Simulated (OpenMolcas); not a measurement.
**Predicting a hybrid from its neighbours: CH8BNSi**

CH8BNSi has 12 atoms, charge 0, and is taken as a singlet. SMILES: `BN(C)[SiH3]`. The shape is that of a PBE0-D4/def2-TZVP optimisation.

The dipole moment y, in D, basis 6-31G(d); a is the functional's share of exact exchange. Programs: OpenMolcas 26.06.

| functional | program | a | y (D) |
| --- | --- | --- | --- |
| revPBE | OpenMolcas | 0 | 1.64 |
| BLYP | OpenMolcas | 0 | 1.63 |
| B3LYP | OpenMolcas | 0.2 | 1.56 |
| PBE0 | OpenMolcas | 0.25 | ? |
| BHLYP | OpenMolcas | 0.5 | 1.44 |

Fit y = c + s·a to the known rows and predict PBE0.


1. Means of the 4 rows: a = 0.1750, y = 1.567.
2. Σ(Δa)² = 0.1675, Σ(Δa·Δy) = -0.06525, so the slope is -0.06525/0.1675 = -0.38955.
3. Intercept: 1.567 − (-0.38955) × 0.1750 = 1.635. The largest residual of the fit is 0.005.
4. PBE0: 1.635 + (-0.38955) × 0.25 = 1.54 D.

The run gave 1.56 D, so the prediction is off by -0.02 D, more than the largest residual.

Cost: 5 timed runs behind this (inputs of 12 atoms) needed 49 to 53 s of wall time each (median 51 s), on one thread of AMD EPYC 7R43 (Zen 3). Launch command of the longest: `pymolcas mol.inp > mol.log`. The hosts were shared with other jobs, which can slow a run.
